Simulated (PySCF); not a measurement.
Constitutional and geometric isomers with formula C2H7BO. All species are isolated molecules in the gas phase. One relaxed conformer stands for each flexible species; it need not be the lowest. Strings in code marks are SMILES.

The LUMO from two functionals at the same geometries (PBE0-D4/def2-TZVP), both in PySCF: PBE-D3(BJ)/def2-TZVP and B3LYP-D3(BJ)/def2-TZVP. B3LYP has the VWN-RPA correlation part, as in Gaussian. 

```
species                                                B3LYP-D3(BJ)/def2-TZVP (eV)
-----------------------------------------------------  ---------------------------
`B[C@@H](C)O`                                                                -1.85
`O(C)CB`                                                                     -1.61
`C(BC)O` (C–B–C–O torsion -179°, B–C–O–H torsion -1°)                        -1.23
`BOCC` (B–O–C–C torsion 115°)                                                -0.56
```

Q: What does PBE-D3(BJ)/def2-TZVP give for each?

A: 
- `B[C@@H](C)O`: -2.62
- `O(C)CB`: -2.41
- `C(BC)O` (C–B–C–O torsion -179°, B–C–O–H torsion -1°): -2.00
- `BOCC` (B–O–C–C torsion 115°): -1.30
Over these rows, drawn at random from the members with no instability flagged (it was tested for open shells, ions and some series alone), PBE minus B3LYP-D3(BJ): mean -0.77 eV, from -0.80 eV to -0.73 eV.
